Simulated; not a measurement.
Gas-phase electronic energies from the program, PBE0-D4/def2-TZVP geometries. CCSD(T)/CBS is the MP2 limit (def2-TZVPP, def2-QZVPP) plus CCSD(T) − MP2 in def2-TZVPP, frozen cores. This one scheme is used for every species. Functionals use def2-TZVPP. HSE06 is defined as in plane-wave codes. Elements past krypton have def2 core potentials. For Se, Sn outer-core shells are correlated without core-valence functions, which leaves a few kJ/mol of doubt a bond. Scalar relativity is left out up to krypton. One conformer a species, not always the lowest.

`[OH][SnH2][SeH]` + `C#CO` → `[OH][SnH3]` + `OC#C[SeH]`  (formal exchange of groups at the Sn–Se bond)

| level | ΔE (kcal/mol) | difference from CCSD(T)/CBS |
| --- | --- | --- |
| LDA (SPW92) | 27.4 | -5.1 |
| revPBE-D4 | 28.1 | -4.4 |
| r2SCAN-D4 | 30.3 | -2.2 |
| PBE0-D4 | 29.7 | -2.8 |
| r2SCAN0-D4 | 30.8 | -1.7 |
| HSE06-D4 | 29.7 | -2.8 |
| BHLYP-D4 | 31.5 | -1.0 |
| ωB97M-V | 30.2 | -2.3 |
| PBE | 28.5 | -4.0 |
| r2SCANh | 30.4 | -2.1 |
| HSE06 | 29.5 | -3.0 |
| CAM-B3LYP | 29.2 | -3.3 |
| CCSD(T)/def2-SVP | 29.2 | -3.3 |
| HF/def2-TZVPP | 31.7 | -0.8 |
| SCS-MP2/def2-TZVPP | 28.9 | -3.6 |
| SCS-MP2/def2-QZVPP | 30.8 | -1.7 |
| CCSD(T)/CBS | 32.5 | 0 |

Task: What do rigid-rotor, harmonic-oscillator terms from PBE0-D4/def2-TZVP frequencies (298.15 K, 1 bar) make of the CCSD(T)/CBS value? (Estimate.)

Result: Computed: ΔZPE = -1.4 kcal/mol, ΔH = +30.9 kcal/mol, ΔS = 2 J/(mol·K), ΔG = +30.8 kcal/mol.

Largest T1 diagnostic among the species: 0.014.

Leaving LDA and LC-ωPBE aside and taking each functional with its dispersion term where it has one, the values, not all of them listed here, spread over 4.3 kcal/mol, from B97M-V to BHLYP-D4. LDA lies −1.1 kcal/mol from PBE without D4. From PBE to PBE0 (25 % exact exchange), in def2-TZVPP and without D4, ΔE moves by +0.9 kcal/mol. At CCSD(T), def2-SVP lies −3.3 kcal/mol from the extrapolated value and def2-TZVPP −3.5 kcal/mol.

CCSD(T)/CBS has its own doubt, a few kJ/mol and more with outer-core shells, so smaller differences from it don't rank the levels.

Wall-clock times of runs on species here (5 to 7 atoms): revPBE-D4/def2-TZVPP single point (4 runs), 0.4 to 2.4 s each on 2 to 4 threads; PBE0-D4/def2-TZVPP single point (4 runs), 0.45 to 3.4 s each on 2 to 4 threads; r2SCAN0-D4/def2-TZVPP single point (4 runs), 1 to 6.5 s each on 2 to 4 threads; B97M-V/def2-TZVPP single point (4 runs), 1.4 to 11 s each on 2 to 4 threads; MP2/def2-QZVPP single point (2 runs), 12 to 20 s each on 2 threads; CCSD(T)/def2-QZVPP single point (2 runs), 33 s to 1.9 min each on 4 threads. They ran on various AMD EPYC and Arm Neoverse processors. The hosts were shared, so the times are rough. The program was a development build.
